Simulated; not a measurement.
`C[SiH](N)CN` + H₂Se → `C[SiH](N)[SeH]` + CH₃NH₂  (ligand exchange at the Si–C bond)

Gas-phase electronic energies from the program, PBE0-D4/def2-TZVP geometries. CCSD(T)/CBS is the MP2 limit (def2-TZVPP, def2-QZVPP) plus CCSD(T) − MP2 in def2-TZVPP, frozen cores. DFT in def2-TZVPP. B3LYP here is the variant with VWN-RPA as its local correlation; programs differ in this. For Se outer-core shells are correlated without core-valence functions, which leaves a few kJ/mol of doubt a bond. Scalar relativity is left out up to krypton. One conformer a species, not always the lowest.

`C[SiH](N)CN`:

Z-matrix (Å, degrees):
```
C
Si 1 1.863
H 1 1.093 2 111.7
H 1 1.093 2 110.4 3 -119.8
H 1 1.092 2 110.1 3 121.0
N 2 1.732 1 107.5 3 -58.7
C 2 1.879 1 112.2 3 -175.7
H 2 1.498 1 109.7 3 65.4
H 6 1.008 2 119.6 1 172.0
H 6 1.008 2 118.7 1 32.5
N 7 1.458 2 109.7 1 59.8
H 7 1.104 2 109.0 1 -173.8
H 7 1.097 2 107.7 1 -59.4
H 11 1.013 7 110.1 2 52.5
H 11 1.012 7 111.7 2 172.1
```

H₂Se:

Cartesian coordinates in Å:
```
Se -0.552 -0.162 -0.371
H -0.314 0.111 1.051
H 0.866 0.052 -0.680
```

`C[SiH](N)[SeH]`:

Z-matrix (Å, degrees):
```
C
Si 1 1.861
H 1 1.092 2 110.8
H 1 1.094 2 110.9 3 -120.7
H 1 1.092 2 110.3 3 119.8
N 2 1.711 1 107.8 3 58.5
Se 2 2.289 1 113.7 3 -57.5
H 2 1.492 1 109.2 3 -174.6
H 6 1.006 2 121.6 1 -176.4
H 6 1.006 2 121.0 1 30.7
H 7 1.468 2 92.9 1 -96.7
```

CH₃NH₂:

Cartesian coordinates in Å:
```
C 0.538 0.137 -0.123
N -0.698 -0.409 0.412
H 0.417 0.871 -0.932
H 1.159 -0.678 -0.503
H 1.099 0.617 0.682
H -1.230 -0.869 -0.316
H -1.285 0.329 0.779
```

Problem. Is it downhill or uphill in electronic energy at CCSD(T)/CBS, and by how much? (An estimate is asked.)

Solution. The calculation gave: Downhill: ΔE = -19.0 kcal/mol.

Problem. What do these levels give: PBE-D4, PBE0-D4, B3LYP-D4, ωB97X-V, HF/def2-TZVPP, MP2/def2-TZVPP, CCSD(T)/def2-TZVPP, HF/def2-QZVPP, MP2/def2-QZVPP, SCS-MP2/def2-QZVPP, HF/CBS(def2), CCSD/CBS(def2)? (Best estimate.)

Solution. The program gave: PBE-D4 -18.4, PBE0-D4 -18.9, B3LYP-D4 -18.3, ωB97X-V -17.8, HF/def2-TZVPP -20.3, MP2/def2-TZVPP -19.2, CCSD(T)/def2-TZVPP -17.8, HF/def2-QZVPP -20.3, MP2/def2-QZVPP -19.9, SCS-MP2/def2-QZVPP -19.5, HF/CBS(def2) -20.3, CCSD/CBS(def2) -19.2 kcal/mol.

Largest T1 diagnostic among the species: 0.009.

In def2-TZVPP, CCSD(T) changes the Hartree–Fock value by +2.5 kcal/mol (the triples alone add +0.1 kcal/mol) and MP2 changes it by +1.1 kcal/mol.

Wall times of runs on species here (3 to 15 atoms): PBE-D4/def2-TZVPP single point (4 runs), 0.8 to 3.6 s each on 2 to 4 threads; B3LYP-D4/def2-TZVPP single point (4 runs), 0.81 to 7.5 s each on 2 to 4 threads; wB97X-V/def2-TZVPP single point (4 runs), 1.3 to 11 s each on 2 to 4 threads; PBE0-D4/def2-TZVP vibrational analysis (2 runs), 4.5 to 25 s each on 2 threads; PBE0-D4/def2-TZVP relaxation (4 runs), 3.7 to 49 s each on 2 to 4 threads; CCSD(T)/def2-TZVPP single point (4 runs), 1.4 s to 16 min each on 2 to 4 threads. They ran on various AMD EPYC and Arm Neoverse processors (where recorded). Some hosts were shared, and the program was a development build.
